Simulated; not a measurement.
Ca XVIII, configuration [He] 2s1 (the NIST ground configuration).

Method: non-relativistic Kohn-Sham, TPSS, spin-polarised, spherical densities, point nucleus; open shells are filled with parallel spins first; meta-GGA in the generalised Kohn-Sham scheme; computed with a radial shooting solver on a logarithmic mesh with Libxc functionals.

Energy parts (hartree):
| part | energy |
|---|---|
| total | -430.00497 |
| kinetic | 429.94786 |
| electron-nucleus | -879.59086 |
| Hartree | 33.80636 |
| exchange-correlation | -14.16832 |

Orbitals (lengths in bohr, moments of r in powers of bohr; r(90%) holds 90 % of the orbital's charge):
orbital,occ.,eigenvalue (hartree),<r^2>,r(90%)
1s up,1,-179.7224,0.007849,0.136
1s down,1,-179.5403,0.007850,0.136
2s up,1,-41.31688,0.1192,0.487

The highest occupied level is 2s up at -1124.3 eV. For comparison, the ionisation energy in NIST's Atomic Spectra Database is 1157.7 eV (theoretical). In exact Kohn-Sham theory the highest level is minus the ionisation energy, but local and semilocal functionals leave it too shallow, through self-interaction and a potential that decays too fast; potentials with the right tail come closer. The electron density at the nucleus is 5192 e/bohr^3. Virial ratio -V/T = 2.00013. Spin moment in Bohr magnetons: 1. The density falls to 0.001 e/bohr^3 at r = 0.88 bohr.

Cost: the run behind this took 0.24 s (wall time) on one thread (processor not recorded).
